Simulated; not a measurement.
# A barrier at the coupled-cluster level

Start structure (C7H17B, singlet), relaxed at PBE0-D4/def2-TZVP:

```xyz
25
angstrom
B 1.1317 -0.7451 -0.7967
C 1.8433 -0.4077 0.5644
C 1.1344 0.3164 -1.9567
C 0.6852 -2.2246 -1.0883
C -1.7867 -0.2052 -0.1377
C -1.4233 0.7030 0.7649
C -1.1493 2.1247 0.3959
C -1.2682 0.3663 2.2124
H 2.8950 -0.7111 0.4542
H 1.8585 0.6557 0.8160
H 1.4566 -0.9739 1.4151
H 0.4111 0.1206 -2.7516
H 2.1295 0.2713 -2.4243
H 1.0173 1.3459 -1.6095
H 0.4055 -2.7925 -0.1979
H 1.5599 -2.7367 -1.5169
H -0.1090 -2.3106 -1.8336
H -1.9889 -1.2321 0.1442
H -1.9071 0.0539 -1.1835
H -1.2939 2.3036 -0.6697
H -1.8046 2.8018 0.9538
H -0.1219 2.4003 0.6574
H -1.9561 0.9618 2.8221
H -0.2573 0.6031 2.5591
H -1.4615 -0.6892 2.4065
```

The step: C₃H₉B ([CH3][B]([CH3])[CH3]) + C₄H₈ (C=C(C)C) → C₇H₁₇B ([CH3][B]([CH3])[CH2][C]([CH3])([CH3])[CH3]); bonds formed: B1–C5, C2–C6; bonds broken: B1–C2. Basis: def2-TZVPP and def2-QZVPP; cores frozen in the correlated methods. Extrapolation: Hartree–Fock as exp(−7.88 √X), correlation as X^−2.97. Energies below are by CCSD(T) at an estimated basis limit (MP2 extrapolated from triple and quadruple zeta, plus CCSD(T) − MP2 in triple zeta).

Problem. What are the electronic barrier and the energy of the step, from the start structure to the end structure? (An estimate is asked for; the value comes from the calculation.)

Solution. By the calculation: Barrier 1.208 eV; step energy -0.701 eV (downhill); reverse barrier, their difference, 1.909 eV. Barrier and step energy count from the start structure, the reverse barrier from the end structure.

The saddle point: One imaginary mode of 485i cm⁻¹.
```tsv
pair	start (Å)	saddle (Å)	end (Å)
B1–C5	3.04	1.64	1.58
C2–C6	3.46	2.04	1.53
B1–C2	1.57	1.87	3.06
```

Zero-point energy (harmonic, PBE0-D4): ZPE is 6.044 eV at the start and 6.169 eV at the saddle, so the barrier goes from 1.208 to 1.333 eV.

T1 diagnostic: at most 0.012.

Labels in which every atom is bracketed show which atoms are joined, not bond orders.

For scale, one of the runs: CCSD(T)/def2-TZVPP, 486 basis functions, launched by `dft run in.yaml --threads 4 --pin off --events-out ev --progress --plain --max-ram 66560MiB --backend cuda --devices 0, --max-vram 37GiB`. Time: 53 s of wall clock on 4 CPU threads of an AMD EPYC 7R13 and a share of one NVIDIA H100; the host was shared. Peak host memory: 1.3 GiB.
